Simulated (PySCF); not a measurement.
Broadened absorption spectrum of Al(NMe2Et)F3

Species: Al(NMe2Et)F3, C4H11AlF3N.
SMILES: `CC[N](C)(C)->[Al]([F])([F])[F]`

Theory: PySCF, TDDFT B3LYP/def2-SVPD, vertical, gas phase, core orbitals frozen in the response. Geometry: PBE0-D3(BJ)/def2-SVP, one conformer, isolated molecule.

Computed states:

| state | E (eV) | f |
| --- | --- | --- |
| S1 | 8.09 | 0.0099 |
| S2 | 8.82 | 0.157 |
| S3 | 8.92 | 0.034 |
| S4 | 8.99 | 0.0065 |
| S5 | 9.05 | 0.010 |
| S6 | 9.13 | 0.0032 |
| S7 | 9.27 | 0.0084 |
| S8 | 9.41 | 0.0014 |
| S9 | 9.48 | 0.0062 |
| S10 | 9.54 | 0.033 |
| S11 | 9.69 | 0.039 |
| S12 | 9.71 | 0.014 |
| S13 | 9.71 | 0.0081 |
| S14 | 9.76 | 0.013 |
| S15 | 9.85 | 0.045 |

Broadening: Gaussians 0.3 eV wide at half height, area fixed by f = 4.319×10⁻⁹ ∫ε dν̃. The cross-section is σ = 3.8235×10⁻²¹ ε cm², given in Mb (10⁻¹⁸ cm²). The width is an assumption, not a result. The curve ends short of the highest state used, and states not computed would add to its high-energy end.

Q: What does the envelope look like, and where are its maxima?

A: 
```tsv
λ (nm)	σ (Mb)
134.1	7.07
135.1	9.14
136.0	14.11
137.0	24.39
138.0	39.49
139.0	55.35
139.9	64.08
140.9	62.18
141.9	48.89
142.8	32.87
143.8	17.34
144.8	7.47
145.8	2.65
146.7	0.94
147.7	0.41
148.7	0.55
149.6	1.03
150.6	1.81
151.6	2.67
152.6	3.28
153.5	3.39
154.5	3.00
155.5	2.25
156.5	1.44
157.4	0.85
158.4	0.41
159.4	0.17
160.3	0.07
161.3	0.02
162.3	0.01
```

Maxima: 153 nm (8.09 eV), ε about 890, made up of S1 (100%); 140 nm (8.84 eV), ε about 17000, made up of S2 (82%) and S3 (15%) (ε in L mol⁻¹ cm⁻¹; maxima over ε = 5, shares over 10%).

Q: What would ε be at 8.84 eV, the highest of these maxima, with half the width (0.15 eV)?

A: About 29400 L mol⁻¹ cm⁻¹ against 17000, a factor of about 1.7; a lone state at its own centre would give exactly 2.

Q: Coming from long wavelengths, where does ε first pass 100 L mol⁻¹ cm⁻¹?

A: At about 158 nm (7.82 eV), 0.27 eV below S1.

Q: Does any computed singlet lie in the visible range?

A: No computed singlet lies in the visible range (380 to 750 nm); the lowest, at 153 nm, stands 4.83 eV above its violet end (3.26 eV).

The TDDFT B3LYP/def2-SVPD run behind this (20 atoms in its input) took 48 s on 2 threads of Intel Xeon 6975P-C, with a peak memory of 1.8 GiB. The host was shared with other jobs, which can slow a run.
